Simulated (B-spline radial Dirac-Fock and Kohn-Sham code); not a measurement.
**Two-hole binding energies of No³⁺**

System: nobelium as No³⁺, configuration [Rn] 5f13, inside a Watson sphere of charge -3 and radius 2 Å (a model of the Madelung potential; inside it an electron's potential energy is raised by 21.6 eV).

Calculated with a radial finite-basis atomic code, using Dirac-Fock energy differences between relaxed states, corrected for Breit and QED terms. U is the two-hole binding energy less the two single-hole energies, the effective repulsion of the holes after relaxation. Each two-hole energy is an average over J within one jj subconfiguration.

| holes | E(a) (eV) | E(b) (eV) | E(ab) (eV) | U (eV) |
| --- | --- | --- | --- | --- |
| 1s⁻¹ 2p1/2⁻¹ | 149216.5 | 28272.9 | 178278.9 | 789.6 |
| 1s⁻¹ 2p3/2⁻¹ | 149216.5 | 21867.2 | 171595.7 | 512.0 |
| 1s⁻¹ 3p1/2⁻¹ | 149216.5 | 7255.7 | 156710.2 | 238.0 |
| 2s⁻¹ 2p1/2⁻¹ | 29247.7 | 28272.9 | 57902.1 | 381.5 |
| 2p1/2⁻¹ 3s⁻¹ | 28272.9 | 7701.2 | 36134.7 | 160.7 |
| 2s⁻¹ 3p3/2⁻¹ | 29247.7 | 5729.0 | 35116.8 | 140.1 |
| 2p1/2⁻¹ 3d5/2⁻¹ | 28272.9 | 4762.0 | 33187.9 | 153.1 |
| 2p3/2⁻¹ 3d3/2⁻¹ | 21867.2 | 5047.5 | ? | ? |
| 3p1/2⁻¹ 3p3/2⁻¹ | 7255.7 | 5729.0 | 13087.3 | 102.6 |
| 3d3/2⁻² | 5047.5 | 5047.5 | 10213.3 | 118.3 |
| 3d3/2⁻¹ 3d5/2⁻¹ | 5047.5 | 4762.0 | 9925.8 | 116.3 |
| 3d5/2⁻² | 4762.0 | 4762.0 | 9636.1 | 112.2 |
| 5p3/2⁻² | 313.5 | 313.5 | 649.7 | 22.7 |
| 5d5/2⁻² | 166.8 | 166.8 | 355.0 | 21.3 |

Task: Give the missing two-hole energy and U.

Result: E(ab) = 27075.8 eV and U = 161.1 eV.
